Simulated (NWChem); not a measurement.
```
     SMILES  formula       geometry optimised at
-  --------  -------  --------------------------
A  [O]=[Ca]      CaO  B3LYP/6-31G* (spherical d)
B      NCCN   C2H8N2               PBE0/def2-SVP
C   [F][Ag]      AgF       PBE0-D3(BJ)/def2-TZVP
D    [SeH2]     H2Se         PBE-D3(BJ)/def2-SVP
```

Rank by lowest singlet excitation energy, lowest first, as NWChem gives it at Hartree-Fock/def2-SVPD, CIS; def2 core potentials past Kr. Flexible species stand in one conformer each, which need not be the lowest.

A (1.58 eV), C (4.75 eV), D (5.48 eV), B (7.63 eV)
